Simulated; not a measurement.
HIn, triplet, at a GFN2-xTB geometry (such geometries of metal compounds can be far from the true shape) (the spin is typed, not shown lowest) (core potentials on In); the program with HF/def2-TZVP.

Starting point, a job that works:

Input for the program:
Input:
```yaml
crystal:
  periodic: [false, false, false]
  atoms:
    - {symbol: In, position_ang: [-0.00000000, -0.00000000, -0.03944113]}
    - {symbol: H, position_ang: [0.00000000, 0.00000000, 1.93261555]}
basis:
  gaussian:
    orbitals: def2-TZVP
hamiltonian:
  xc: hf
magnetization: {spin_polarized: true, initial_magnetization: 2}
```

It converges to -189.72133 Eh.

Edit:
```diff
   xc: hf
-magnetization: {spin_polarized: true, initial_magnetization: 2}
+magnetization: {spin_polarized: true, initial_magnetization: 3}
```

Q: Predict the outcome of the edited job.

A: initial_magnetization was given the multiplicity, not the unpaired electrons. The program stops before any SCF cycle: `Error: a molecule whose nuclei and cores have a total charge of 22 cannot have a net charge of 0 together with 3 unpaired electrons`.

Edit:
```diff
 crystal:
-  periodic: [false, false, false]
+  periodic: [true, true, true]
   atoms:
```

Q: What does the program do after this edit?

A: periodic was left true beside a Gaussian basis. The program stops before any SCF cycle: `Error: YAML parse error: error: line 2 column 3: crystal: missing field 'lattice' (a structure is typed as 'lattice' and 'atoms', a molecule's as 'atoms' in Å alone, or read from a run's directory, 'checkpoint')`.

Edit:
```diff
   atoms:
-    - {symbol: In, position_ang: [-0.00000000, -0.00000000, -0.03944113]}
+    - {symbol: In, position_ang: [0.00000000, 0.00000000, 1.34099855]}
```

Q: What does the program do after this edit?

A: Two atoms were placed far too close. The run ends without an error, but with the wrong result: -187.10334 Eh against -189.72133 Eh for the correct input (2.62 Eh). Signs: <S^2> 2.01 in place of 2.05.

Edit:
Input:
```diff
   atoms:
-    - {symbol: In, position_ang: [-0.00000000, -0.00000000, -0.03944113]}
-    - {symbol: H, position_ang: [0.00000000, 0.00000000, 1.93261555]}
+    - {symbol: In, position_ang: [-0.00000000, -0.00000000, -0.07453293]}
+    - {symbol: H, position_ang: [0.00000000, 0.00000000, 3.65211409]}
 basis:
```

Q: What does the program do after this edit?

A: Coordinates in bohr were typed under position_ang. The run ends without an error, but with the wrong result: -189.70979 Eh against -189.72133 Eh for the correct input (7.24 kcal/mol). Signs: <S^2> 2.01 in place of 2.05.
